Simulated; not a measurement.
AlF3 adduct: binding per atom (eV) at several levels, gas phase, relaxed structures. Binding counts from free atoms in the multiplicity of their measured ground term, without zero-point energy. A dash marks a value that wasn't run or was left out as unsound. The structures are stationary points that may keep the symmetry of their start.

```tsv
species	state	geometry	PBE-D4/def2-SVP	PBE-D4/def2-TZVP	PBE-D4/def2-TZVPD	r2SCAN-D4/def2-TZVP	PBE0-D4/def2-TZVP	PBE0-D4/def2-TZVPD
Al(CO)F3 (AlCOF3)	singlet	r2SCAN-D4/def2-SVP	5.17	5.15	5.14	5.03	4.94	4.94
Al(H2S)F3 (AlH2SF3)	singlet	PBE-D4/def2-SVP	3.89	3.90	3.90	3.88	3.79	3.79
Al(H2O)F3 (AlOF3H2)	singlet	PBE0-D4/def2-SVP	4.27	4.26	–	4.24	4.14	–
Al(NH3)F3 (AlNF3H3)	singlet	r2SCAN-D4/def2-SVP	4.16	4.16	4.16	4.11	4.05	4.05
Al(PH3)F3 (AlPH3F3)	singlet	r2SCAN-D4/def2-SVP	3.71	3.73	3.73	3.72	3.64	3.64
Al(PMe2H)F3 (C2H7AlF3P)	singlet	PBE0-D4/def2-SVP	4.05	4.04	4.04	4.01	3.98	3.98
Al(OPMe3)F3 (C3H9AlF3OP)	singlet	PBE-D4/def2-SVP	4.26	4.26	4.26	4.22	4.18	4.19
```

Run times: 98 timed runs behind this (inputs of 6 to 18 atoms) took 0.5 s to 1.7 min of wall time each (median 7.3 s), on 4 threads of various Arm Neoverse and Intel Xeon processors. The hosts were shared, so the times are rough. The program was a development build.
